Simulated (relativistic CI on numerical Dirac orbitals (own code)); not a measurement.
# Electric-dipole transitions in Es⁶²⁺

These numbers are calculated, not measured: Dirac-Coulomb-Breit CI, KLI orbitals optimised for each configuration, model QED, unscaled Slater integrals (own radial code, finite nucleus).

Configuration list (outside the closed core [Ar] 3d10): 4s²4p⁶4d, 4s²4p⁶4f, 4s²4p⁵4d², 4s²4p⁵4d4f, 4s4p⁶4d², 4s4p⁶4d4f, 4s²4p⁶5s, 4s²4p⁶5p, 4s²4p⁶5d, 4s²4p⁵4d5s, 4p⁶4d²4f, 4s²4p⁶5f, 4s4p⁶4f5s, 4s²4p⁵4d5p, 4s²4p⁶5g, 4s²4p⁵4d5d, 4s4p⁶4d5s, 4p⁶4d³, 4p⁵4d⁴, 4p⁵4d³4f, 4p⁶4d4f², 4p⁶4f³, 4p⁵4d²4f², 4p⁵4d4f³, 4p⁶4f²5s, 4s4p⁶4f², 4s4p⁵4f³, 4s4p⁶4f5p, 4s4p⁵4f²5p, 4p⁶4f²5p. Double excitations out of closed p, d and f shells are left out; levels of such configurations are missing from the list, as are those of other unlisted configurations, and high levels can miss mixing partners. These lack a partner that the ground configuration has and come out too high: 4s²4p⁵4d5s, 4s²4p⁵4d5p, 4s²4p⁵4d5d, 4s²4p⁶5d, 4s²4p⁶5f.

```
λ vac (Å)                   Lower                    Upper   A (s⁻¹)  E lower (10³ cm⁻¹)  E upper (10³ cm⁻¹)
   6.4790      4s²4p⁶4d ²D5/2 [2]  4s²4p⁵4d5s ²F°7/2 [375]  2.80e+13               712.6             16147.1
   6.8997      4s²4p⁶4d ²D3/2 [1]    4s²4p⁶5f ²F°5/2 [289]  4.73e+13                 0.0             14493.5
   7.2003      4s²4p⁶4d ²D5/2 [2]    4s²4p⁶5f ²F°7/2 [291]  5.42e+13               712.6             14600.9
   8.2268    4s²4p⁶4f ²F°7/2 [23]     4s²4p⁶5g ²G9/2 [333]  7.53e+13              3307.3             15462.7
   8.5037      4s²4p⁶4d ²D5/2 [2]  4s²4p⁵4d5s ²F°7/2 [232]  1.82e+13               712.6             12472.1
   16.762      4s²4p⁶4d ²D3/2 [1]    4s²4p⁵4d² ²D°3/2 [80]  2.35e+13                 0.0              5965.8
   16.869      4s²4p⁶4d ²D5/2 [2]   4s²4p⁵4d² ²P°3/2 [118]  1.50e+13               712.6              6640.4
   16.928      4s²4p⁶4d ²D5/2 [2]   4s²4p⁵4d² ²F°7/2 [117]  1.49e+13               712.6              6619.8
   16.991      4s²4p⁶4d ²D5/2 [2]   4s²4p⁵4d² ²D°5/2 [116]  1.57e+13               712.6              6598.1
   19.032  4s²4p⁵4d² ²H°11/2 [13]     4s4p⁶4d² ²G9/2 [130]  7.86e+12              2763.4              8017.8
   19.043    4s²4p⁵4d² ²G°7/2 [6]     4s4p⁶4d² ⁴F5/2 [125]  9.05e+12              2056.1              7307.2
   19.136    4s²4p⁵4d² ⁴G°9/2 [9]     4s4p⁶4d² ⁴F7/2 [127]  7.91e+12              2707.1              7932.8
   30.234      4s²4p⁶4d ²D3/2 [1]     4s²4p⁶4f ²F°5/2 [24]  4.81e+12                 0.0              3307.5
   31.052    4s²4p⁵4d² ⁴F°5/2 [5]    4s²4p⁵4d4f ⁴G7/2 [45]  1.70e+12              2043.8              5264.2
   31.304    4s²4p⁵4d² ²G°7/2 [6]    4s²4p⁵4d4f ²H9/2 [44]  2.17e+12              2056.1              5250.5
   31.690  4s²4p⁵4d² ²H°11/2 [13]   4s²4p⁵4d4f ²I13/2 [75]  1.88e+12              2763.4              5918.9
   32.434      4s²4p⁶4d ²D5/2 [2]    4s²4p⁵4d² ²D°5/2 [33]  4.01e+12               712.6              3795.8
   32.694      4s²4p⁶4d ²D5/2 [2]    4s²4p⁵4d² ²P°3/2 [32]  2.98e+12               712.6              3771.2
   33.124      4s²4p⁶4d ²D3/2 [1]    4s²4p⁵4d² ²D°3/2 [21]  2.82e+12                 0.0              3019.0
   33.623      4s²4p⁶4d ²D5/2 [2]    4s²4p⁵4d² ²F°7/2 [31]  2.23e+12               712.6              3686.7
```

Terms are leading LS components. Brackets give the number of a level in order of energy, since labels repeat. The list gives strong lines, with weight on those to low levels, without lines whose two gauges differ by over a factor of 2.5, among the lowest 400 of 8280 levels, so that lines to higher ones, which can be the strongest, are missing. Levels whose partners in the same complex of configurations lie outside the list can be far off, and so can their lines. Rates are taken at the computed energies, electric ones in the length gauge.

At this charge energies of transitions that change n are usually good to better than 1 %, and those within a shell (Δn = 0) to a few per cent.

LS names give the leading component of a level, which can be under half, so a name can repeat, a term be missing and a line seem to break the LS rules.

Timing: the run behind this took 14 s of wall time on one thread of Arm Neoverse V1. The host was shared with other jobs, which can slow a run.
